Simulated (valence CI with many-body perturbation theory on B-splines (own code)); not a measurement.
## At34+: one-electron terms

Computed by configuration interaction combined with many-body perturbation theory (CI+MBPT): five valence electrons over a frozen Dirac-Fock core [Kr] 4d10, radial functions for each j: 7 s, 7 p, 7 d, 7 f, 4 g, 2 h, with the one-electron correlation potential Σ1, the two-electron term Σ2, the three-electron term Σ3, Breit, model QED; selected CI, second order for the rest, scaled by the run's own slope (own B-spline code, finite nucleus).

No measured spectrum was set against this ion. As an estimate, large intervals hold to a few tenths of a per cent, small ones and those within an open d or f shell to about a per cent. Among the levels kept, up to 960 cm⁻¹ of a level comes from second order outside the variational space, and about a tenth of that is noise between levels of different J, which matters for small intervals. Only levels of the ground parity were solved; by the run's estimate the other parity begins above the list, which can be wrong where configurations are misplaced.

These are the spectroscopic orbitals of the CI (the correlating ones are not listed), shaped by the core and the other valence electrons. h is the expectation value of the core's Dirac-Fock operator, without the valence repulsion; Σ1 is computed up to l = 3 at one energy for each symmetry, that of its lowest orbital but kept below the first core excitation, so for empty shells it is not the orbital's own correlation shift; Breit and QED include the response of the core.

```
Orbital  h (hartree)  Σ1 (cm⁻¹)  Breit (cm⁻¹)  QED (cm⁻¹)  ⟨r⟩ (bohr)
  5s1/2      -48.191     -20365          6733        5353      0.6447
  6s1/2       -30.46      -6825          3262        2614       1.024
  7s1/2      -21.069      -3379          1854        1512       1.483
  5p1/2       -45.87     -18909         10066         357      0.6587
  6p1/2      -29.274      -6830          5205         189       1.042
  7p1/2      -20.366      -3425          2972         111       1.514
  5p3/2       -43.41     -15166          5341         710      0.6993
  6p3/2      -28.027      -5952          2842         380       1.091
  7p3/2      -19.642      -3080          1854         225       1.571
  5d3/2      -39.781     -14476          3840        -287      0.7185
  6d3/2      -26.107      -6049          2142        -154       1.127
  7d3/2      -18.502      -3223          1289       -91.5       1.626
  5d5/2      -39.275     -13691          2429       -81.2      0.7291
  6d5/2      -25.843      -5780          1345       -41.8       1.140
  7d5/2      -18.345      -3092           825       -24.1       1.640
  4f5/2      -59.678     -31525          2341        -948      0.3530
  5f5/2      -35.059     -13867          1111        -276      0.7365
  4f7/2      -59.322     -30593          -325        -687      0.3566
  5f7/2      -34.925     -13595           201        -189      0.7400
  5g7/2      -31.339                     -140       -83.6      0.7250
  5g9/2      -31.311                     -414       -57.4      0.7261
```

Among the shells of the start configuration 4f5, Σ1 is largest in size for 4f5/2, where it is 0.24 % of h.

Lowest root of each symmetry, sizes in configuration state functions:

| J | Parity | Roots | Reference | Variational | Second order | Change by selected CI (cm⁻¹) | Change by second order (cm⁻¹) |
| --- | --- | --- | --- | --- | --- | --- | --- |
| 1/2 | odd | 10 | 47 | 26505 | 88736 | -10493 | -14 |
| 3/2 | odd | 21 | 88 | 26129 | 228256 | -10481 | -246 |
| 5/2 | odd | 27 | 114 | 25592 | 274081 | -10712 | -325 |
| 7/2 | odd | 30 | 125 | 24253 | 501886 | -9669 | -477 |
| 9/2 | odd | 29 | 121 | 23655 | 89521 | -9423 | -615 |
| 11/2 | odd | 26 | 106 | 23437 | 82603 | -9674 | -610 |
| 13/2 | odd | 20 | 81 | 23078 | 243094 | -9808 | -630 |
| 15/2 | odd | 16 | 59 | 24361 | 49691 | -9922 | -439 |
| 17/2 | odd | 9 | 36 | 24126 | 31377 | -9487 | -149 |
| 19/2 | odd | 5 | 20 | 24370 | 14363 | -9544 | -44 |
| 21/2 | odd | 3 | 9 | 21141 | 3900 | -9515 | -3 |
| 23/2 | odd | 1 | 3 | 10609 | 4074 | -9453 | -6 |

Cost: the run behind this took 6.6 min on one thread of Intel Xeon at 2.3 GHz. The host was shared with other jobs.
